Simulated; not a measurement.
One change: `F/C=C/C(F)(F)F` becomes `O=CCC(F)(F)F`.

PBE0-D4/def2-TZVP geometries, multiplicity 1. Each molecule was computed in one conformer, which needn't be the lowest.

```json
{"property": "size of the dipole moment (B3LYP/def2-TZVPP) / D", "`F/C=C/C(F)(F)F`": "1.19"}
{"property": "LUMO energy (B3LYP/def2-TZVPP) / eV", "`F/C=C/C(F)(F)F`": "-0.96"}
{"property": "HOMO energy (PBE/def2-TZVPP) / eV", "`F/C=C/C(F)(F)F`": "-7.24"}
{"property": "HOMO–LUMO gap (PBE/def2-TZVPP) / eV", "`F/C=C/C(F)(F)F`": "5.55"}
{"property": "size of the dipole moment (PBE/def2-TZVPP) / D", "`F/C=C/C(F)(F)F`": "1.17"}
{"property": "LUMO energy (PBE0/def2-TZVPP) / eV", "`F/C=C/C(F)(F)F`": "-0.68"}
```

(1) What does the change do to each property? (An estimate is asked.)

Answers

(1) The program gave:
```json
{"property": "size of the dipole moment (B3LYP/def2-TZVPP) / D", "`O=CCC(F)(F)F`": "1.49", "shift": "0.30"}
{"property": "LUMO energy (B3LYP/def2-TZVPP) / eV", "`O=CCC(F)(F)F`": "-1.67", "shift": "-0.71"}
{"property": "HOMO energy (PBE/def2-TZVPP) / eV", "`O=CCC(F)(F)F`": "-6.45", "shift": "0.79"}
{"property": "HOMO–LUMO gap (PBE/def2-TZVPP) / eV", "`O=CCC(F)(F)F`": "3.89", "shift": "-1.66"}
{"property": "size of the dipole moment (PBE/def2-TZVPP) / D", "`O=CCC(F)(F)F`": "1.43", "shift": "0.26"}
{"property": "LUMO energy (PBE0/def2-TZVPP) / eV", "`O=CCC(F)(F)F`": "-1.38", "shift": "-0.70"}
```

With PBE0 the HOMO rises by 0.47 eV and the LUMO falls by 0.70 eV, so the gap narrows by about 1.17 eV. PBE moves the HOMO by 0.79 eV and ωB97M-V by 0.34 eV. The zero-point energy changes by 30.6 kJ/mol with +3 modes. Dipoles are sizes alone; their direction can turn.

B3LYP here is the variant with VWN-RPA as its local correlation; programs differ in this.

Positive LUMOs are unbound, so they and the gaps depend on the basis.

Wall-clock times of runs on species here (9 to 10 atoms): PBE0-D4/def2-TZVPP single point (2 runs), 2.5 to 5.5 s each on 2 to 4 threads; B97M-V/def2-TZVPP single point (2 runs), 8.5 to 11 s each on 2 to 4 threads; PBE0-D4/def2-TZVP relaxation (2 runs), 7.5 to 45 s each on 2 to 4 threads, plus one NVIDIA H100 GPU for one of the runs; PBE0-D4/def2-TZVP vibrational analysis (2 runs), 76 s to 2.5 min each on 2 to 4 threads, plus one NVIDIA H100 GPU for one of the runs. The processor was Arm Neoverse V2 (where recorded). Some hosts and some GPUs were shared with other jobs. The program was a development build.
